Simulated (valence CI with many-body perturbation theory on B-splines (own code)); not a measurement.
**Hyperfine factors and g values of Og⁷⁹⁺**

Level of theory: configuration interaction combined with many-body perturbation theory (CI+MBPT): three valence electrons over a frozen Dirac-Fock core [Kr], radial functions for each j: 7 s, 7 p, 8 d, 6 f, 4 g, 1 h, with the one-electron correlation potential Σ1, the two-electron term Σ2, the three-electron term Σ3, Breit, model QED; selected CI, second order for the rest, scaled by the run's own slope (own B-spline code, finite nucleus).

No measured spectrum was set against this ion. As an estimate, large intervals hold to a few tenths of a per cent, small ones and those within an open d or f shell to about a per cent. Excitations out of the core, of the other parity, are not computed and may begin above about 273 eV (a cautious bound); beyond it only levels of the ground parity were kept, without lifetimes. The start configuration was taken from a lighter ion of the sequence.

A/g_I is the dipole constant over the nuclear g factor μ/I (μ in nuclear magnetons, uniformly magnetised nucleus), B/Q the quadrupole constant per barn. Both hold the static response of the core; the bare values leave it out. Large factors of s and p1/2 electrons are usually good to 5 to 10 %; those of open d and f shells near neutrality can be off by tens of per cent, and small factors of p3/2, d and f electrons come from cancelling terms and can be off by a factor of two or in sign, in half-filled shells by more. B is blank for J = 1/2, where it vanishes, and for nearly pure S terms. Energies count from the lowest level.

Levels are named by their leading jj configuration (3d3/2^4 stands for four electrons in 3d with j = 3/2), which in mixed levels can hold well under half, so a name can repeat and another be missing. Letters in brackets count levels of one name in rising energy.

| Level | E (eV) | g | A/g_I (MHz) | A/g_I bare | B/Q (MHz/b) | B/Q bare |
| --- | --- | --- | --- | --- | --- | --- |
| (4d3/2^3) J=3/2 | 0.00 | 0.767 | 193000 | 194000 | -170000 | -164000 |
| (4d3/2^2 4d5/2) J=5/2 [a] | 200.99 | 1.058 | 102000 | 106000 | -97000 | -94800 |
| (4d3/2^2 4d5/2) J=3/2 | 204.91 | 1.138 | 78900 | 83800 | -15000 | -14200 |
| (4d3/2^2 4d5/2) J=9/2 | 208.42 | 1.012 | 119000 | 123000 | 152000 | 144000 |
| (4d3/2^2 4d5/2) J=7/2 | 209.20 | 1.021 | 115000 | 119000 | 67400 | 63700 |
| (4d3/2^2 4d5/2) J=1/2 | 209.22 | 1.745 | -113000 | -103000 |  |  |
| (4d3/2^2 4d5/2) J=5/2 [b] | 227.97 | 1.181 | 66100 | 71400 | 264000 | 252000 |
| (4d3/2 4d5/2^2) J=7/2 [a] | 408.32 | 1.141 | 74900 | 79400 | -44500 | -43700 |
| (4d3/2 4d5/2^2) J=9/2 | 412.52 | 1.120 | 84100 | 88800 | 20000 | 17100 |
| (4d3/2 4d5/2^2) J=3/2 [a] | 415.80 | 1.077 | 99600 | 104000 | -138000 | -132000 |
| (4d3/2 4d5/2^2) J=5/2 [a] | 418.06 | 1.342 | 9190 | 15200 | 143000 | 137000 |
| (4d3/2 4d5/2^2) J=1/2 | 418.18 | 1.564 | -65700 | -58400 |  |  |
| (4d3/2 4d5/2^2) J=11/2 | 419.34 | 1.076 | 97500 | 102000 | 297000 | 285000 |
| (4d3/2 4d5/2^2) J=7/2 [b] | 425.68 | 1.063 | 103000 | 107000 | 68700 | 67300 |
| (4d3/2 4d5/2^2) J=5/2 [b] | 426.57 | 1.054 | 107000 | 112000 | -49100 | -47000 |
| (4d3/2 4d5/2^2) J=3/2 [b] | 441.81 | 0.831 | 179000 | 181000 | 206000 | 198000 |

The run behind this took 26 s of wall time on one thread of Intel Xeon at 2.3 GHz. The host was shared with other jobs.
